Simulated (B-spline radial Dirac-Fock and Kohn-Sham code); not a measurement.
## Th⁴⁺: non-radiative channels of the 2p1/2 vacancy

System: Th⁴⁺ in the configuration [Xe] 4f14 5d10 6s2 6p6.

The computed values come from a radial B-spline solver: independent-particle rates on relativistic LDA orbitals of the hole state (multipoles up to L = 3, Coulomb Auger matrix elements, transition energies from Dirac-Fock). Kinetic energies are configuration averages from the vacuum level; the two-hole energies are estimated from single-hole states.

| transition | kinetic energy (eV) | width (meV) | share (%) |
| --- | --- | --- | --- |
| L2-L3N2 | 2112.0 | 241 | 6.1 |
| L2-L3N4 | 2575.6 | 275 | 7.0 |
| L2-L3N5 | 2616.1 | 68.7 | 1.7 |
| L2-M1M2 | 9536.8 | 134 | 3.4 |
| L2-M2M2 | 9869.3 | 131 | 3.3 |
| L2-M2M3 | 10668.3 | 335 | 8.5 |
| L2-M2M4 | 11229.3 | 155 | 3.9 |
| L2-M2M5 | 11378.4 | 231 | 5.9 |
| L2-M3M4 | 12010.0 | 187 | 4.7 |
| L2-M4M4 | 12560.3 | 137 | 3.5 |
| L2-M4M5 | 12718.8 | 560 | 14.2 |
| L2-M2N2 | 13583.5 | 55.9 | 1.4 |
| L2-M2N3 | 13788.7 | 83.6 | 2.1 |
| L2-M3N2 | 14365.4 | 56.5 | 1.4 |
| L2-M4N5 | 15425.7 | 123 | 3.1 |
| L2-M5N4 | 15545.7 | 90.1 | 2.3 |

The listed channels hold 73 % of the non-radiative rate. Summed by principal shells, of 3.94 eV in all: LMM 49.6 %, LMN 21.3 %, LLN 17.6 %, LMO 4.1 %, LLO 3.4 %, LNN 2.2 %.
